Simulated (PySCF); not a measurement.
**$^{33}$S chemical shifts**

Fast rotation and ring inversion assumed for equivalent nuclei, a single conformation, no relativistic terms, in vacuum. Coordinates at the GFN2-xTB level; NMR shieldings at PBE0/pcSseg-1/GIAO; PySCF 2.14.0 with density-fitted response routines.

Shieldings were converted by a linear fit to measured shifts: $^{33}$S: δ = 158.28 − 0.937σ (rms 33.3 ppm, 20 shifts vs sulfate, solution or neat liquid). Occasional misses reach two or three times the rms, and more in compound classes unlike the fitted ones.

Problem. Give the $^{33}$S shifts of `CSC1CC1`, `C=C[C@@H]1[C@H](CC)C[P@@H]1=S`, `C#C[C@@H]1CCSC1`.

Solution. 
```json
{"compound": "CSC1CC1", "environment": "sulfide sulfur", "δ (ppm)": "-311"}
{"compound": "C=C[C@@H]1[C@H](CC)C[P@@H]1=S", "environment": "sulfur bonded to P", "δ (ppm)": "-519"}
{"compound": "C#C[C@@H]1CCSC1", "environment": "sulfide sulfur", "δ (ppm)": "-329"}
```

Problem. Order these by $^{33}$S shift, lowest first.
A. C#CC[P@](C)(=S)C(C)C
B. CC1=C(C)[P@@](C)(=S)CC1
C. C1CP(C2CC2)CCS1

Solution. A (-571 ppm, sulfur bonded to P), B (-506 ppm, sulfur bonded to P), C (-290 ppm, sulfide sulfur).

Timing: 6 timed runs behind this (PBE0/pcSseg-1 NMR shielding; inputs of 13 to 22 atoms) needed 11 to 90 s of wall time each (median 49 s), on one thread of Arm Neoverse N1 or Arm Neoverse V1 (where recorded). Some hosts were shared with other jobs, which can slow a run.
